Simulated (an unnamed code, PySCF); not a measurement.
Species: LiCl, net charge 0, singlet state. 
Geometry from a B3LYP-D3(BJ)/def2-TZVP (unnamed code) optimisation:
```
Li
Cl 1 2.0172
```

Quantity: vertical electron affinity (to the doublet state of charge -1; a negative value means that the extra electron is unbound and the number depends on the basis; each state is the SCF solution reached for its spin), in eV. Frozen core in correlated methods unless marked; unrestricted references for open shells; no spin-orbit coupling. No relativistic terms. Only the aug- sets hold the full diffuse shells that anions need, so the other rows hang on the basis. 

```csv
level,program,vertical electron affinity (eV)
HF/def2-TZVPPD,unnamed code,(withheld)
HF/def2-QZVPPD,unnamed code,0.43
PBE/def2-TZVPD,unnamed code,0.57
M06-2X/def2-TZVPD,PySCF,0.39
wB97X/def2-TZVPD,unnamed code,0.40
B2PLYP/def2-TZVPD,unnamed code,(withheld)
```

Fill in the missing entries.


- HF/def2-TZVPPD, vertical electron affinity (eV): 0.41
- B2PLYP/def2-TZVPD, vertical electron affinity (eV): 0.46
